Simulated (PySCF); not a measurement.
Computed properties of C4H11BO2, SMILES CC(C)OBOC

B(H)(OMe)(OiPr) (C₄H₁₁BO₂), SMILES COBOC(C)C. The structure is a stationary point at B3LYP-D3(BJ)/def2-SVP. One conformer was computed; it need not be the lowest. All values are computed for the isolated molecule unless a solvent is named; none is compared with measurement here.

**Structure.** All 48 harmonic modes at B3LYP-D3(BJ)/def2-SVP (PySCF) are real, so it is a minimum. With heavy atoms numbered as in [BH:1]([O:3][CH3:4])[O:8][CH:9]([CH3:10])[CH3:11], the shortest bond between them is B1–O8 at 1.351 Å and the longest C9–C11 at 1.525 Å.

**Vibrations.** The strongest infrared lines (harmonic, unscaled, degenerate partners summed) lie at 1432 cm⁻¹ (415 km/mol, H 48 %, B 31 %, O 12 %, C 9 %), 1512 cm⁻¹ (234 km/mol, H 53 %, B 28 %, O 15 %), 2589 cm⁻¹ (175 km/mol, H 91 %, B 9 %). The softest mode is at 45 cm⁻¹ and the zero-point energy is 97.0 kcal/mol.

**Electronic structure.** M06-2X/def2-TZVP (PySCF) places the frontier levels at -9.64 and 1.60 eV, a gap of 11.24 eV, and gives a dipole moment of 1.50 D.

**Excitations.** TDA-M06-2X/def2-SVPD (PySCF) has S1 at 8.05 eV (154 nm, f = 0.023, weak); the most intense of the 6 singlets computed lies at 8.41 eV (f = 0.18). T1 (TDA) is at 7.28 eV, 0.77 eV under S1. No vertical singlet excitation falls in the visible range (under 3.1 eV).

**NMR.** GIAO shifts at PBE0/pcSseg-1 (PySCF) (non-relativistic, atoms alike by connectivity averaged): ¹³C from 27.5 to 69.6 ppm against TMS; ¹H from 1.5 to 4.7 ppm against TMS; ¹¹B at 13.5 ppm against BF3.
